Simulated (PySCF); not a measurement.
Ga(H)(F)2(NH3) (F2GaH4N), SMILES N.[F][GaH][F] (of its parts, which are bonded in the computed structure), neutral, multiplicity 1.

The structure is a stationary point at ωB97X-D3(BJ)/def2-SVP.

All values below come from IEF-PCM-B3LYP/def2-SVP in PySCF.

The values are the electrostatic part of the solvation free energy, E(continuum) − E(gas) at the gas-phase geometry, in a cavity of scaled van der Waals radii (PySCF's table); cavitation and dispersion terms are not included. A continuum can't describe solvent molecules that bind to the metal. In vacuum the orbital gap is 8.35 eV. The dipole moment in vacuum is 5.89 D.

```
solvent        ε  ΔG(elec) (kcal/mol)  dipole (D)  gap (eV)
---------  -----  -------------------  ----------  --------
water      78.36                -15.7        6.87      9.09
1-octanol   9.86                    …           …         …
acetone    20.49                -14.9        6.82      9.10
```

### Question
What belongs in the gaps? (Estimate from the structure and the level; the computed values follow.)

### Answer

- 1-octanol, ΔG(elec) (kcal/mol): -13.8
- 1-octanol, dipole (D): 6.75
- 1-octanol, gap (eV): 9.12
